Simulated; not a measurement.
**Which isomer of C3H6Si gives these data?**

These gas-phase data were calculated for one isomer of C3H6Si at PBE-D3(BJ)/def2-SVP (harmonic, unscaled wavenumbers; equilibrium rotational constants with average atomic masses):

* rotational constants: 17.48, 2.935, 2.635 GHz
* all wavenumbers above 1500 cm⁻¹: 3410, 3020, 2968, 2190, 2183, 2162, 2160

Candidates:

(1) `C#CC[SiH3]`, a singlet
(2) `C=C1C[SiH2]1`, a singlet

Problem. Which structure fits?

Solution. Candidate (1). The band at 3410 cm⁻¹ lies where the ≡C–H stretch is expected; (2) has no mode between 3300 and 3560 cm⁻¹.

The same quantities for all candidates:

```tsv
	rotational constants (GHz)	wavenumbers above 1500 cm⁻¹	E above the lowest, PBE-D3(BJ)/def2-SVP (kcal/mol)
(1)	17.48, 2.935, 2.635	3410, 3020, 2968, 2190, 2183, 2162, 2160	0.5
(2)	12.76, 4.468, 3.536	3140, 3089, 3039, 3008, 2211, 2186, 1706	0.0
```

Harmonic stretches to hydrogen usually lie a few per cent above observed fundamentals. Programs: an electronic-structure code.

Timing: 4 timed runs behind this (inputs of 10 atoms) needed 9.3 to 73 s of wall time each, on 2 threads of Intel Xeon at 2.7 GHz. The hosts were shared, so the times are rough. The program was a development build.
